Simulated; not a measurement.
The numbers below are computed, except where a source is named.
No79+, configuration [Ar] 3d5 (the NIST ground configuration).

Code: a radial shooting solver on a logarithmic mesh with Libxc functionals. Model: Dirac Kohn-Sham, LB94 model potential, spin-unpolarised, spherical densities, finite nucleus; open shells fill j = l - 1/2 first; Fermi nuclear charge, rms radius 5.9 fm (estimated from 0.836 A^(1/3) + 0.57 fm).

Energy parts (eV):
| part | energy |
|---|---|
| kinetic | 1100191.99 |
| electron-nucleus | -1981594.92 |
| Hartree | 87656.24 |
(The LB94 potential has no energy functional, so no total or exchange-correlation energy is given.)

Orbitals (lengths in bohr, moments of r in powers of bohr; <r^-3> diverges for s and p1/2):
[
 {"orbital": "1s1/2", "occ.": "2", "eigenvalue (eV)": "-156539.8", "<r^4>": "1.101e-07", "<r>": "0.01160", "<r^-3>": "-"},
 {"orbital": "2s1/2", "occ.": "2", "eigenvalue (eV)": "-35660.98", "<r^4>": "0.00001377", "<r>": "0.04756", "<r^-3>": "-"},
 {"orbital": "2p1/2", "occ.": "2", "eigenvalue (eV)": "-34842.07", "<r^4>": "7.517e-06", "<r>": "0.03777", "<r^-3>": "-"},
 {"orbital": "2p3/2", "occ.": "4", "eigenvalue (eV)": "-28249.62", "<r^4>": "0.00001719", "<r>": "0.04931", "<r^-3>": "52670"},
 {"orbital": "3s1/2", "occ.": "2", "eigenvalue (eV)": "-13510.80", "<r^4>": "0.0004304", "<r>": "0.1210", "<r^-3>": "-"},
 {"orbital": "3p1/2", "occ.": "2", "eigenvalue (eV)": "-13163.75", "<r^4>": "0.0003486", "<r>": "0.1123", "<r^-3>": "-"},
 {"orbital": "3p3/2", "occ.": "4", "eigenvalue (eV)": "-11468.21", "<r^4>": "0.0006063", "<r>": "0.1308", "<r^-3>": "15080"},
 {"orbital": "3d3/2", "occ.": "4", "eigenvalue (eV)": "-10974.60", "<r^4>": "0.0003518", "<r>": "0.1112", "<r^-3>": "2759"},
 {"orbital": "3d5/2", "occ.": "1", "eigenvalue (eV)": "-10638.92", "<r^4>": "0.0004087", "<r>": "0.1165", "<r^-3>": "1986"}
]

The highest occupied level is 3d5/2 at -10638.9 eV. The density falls to 0.001 e/bohr^3 at r = 0.44 bohr. Summed over all electrons, <r^2> = 0.2377 bohr^2, which gives a Langevin (diamagnetic) susceptibility term of -0.188 x 10^-6 cm^3/mol. For comparison, the ionisation energy in NIST's Atomic Spectra Database is 10660 eV (theoretical). In exact Kohn-Sham theory the highest level is minus the ionisation energy, but local and semilocal functionals leave it too shallow, through self-interaction and a potential that decays too fast; potentials with the right tail come closer. The electron density at the nucleus is 1.436e+07 e/bohr^3.

Beside tabulated values, note that spin-unpolarised runs miss the spin-polarisation part of the exchange energy of open shells.

Run time: the run behind this took 0.07 s on one thread (processor not recorded).
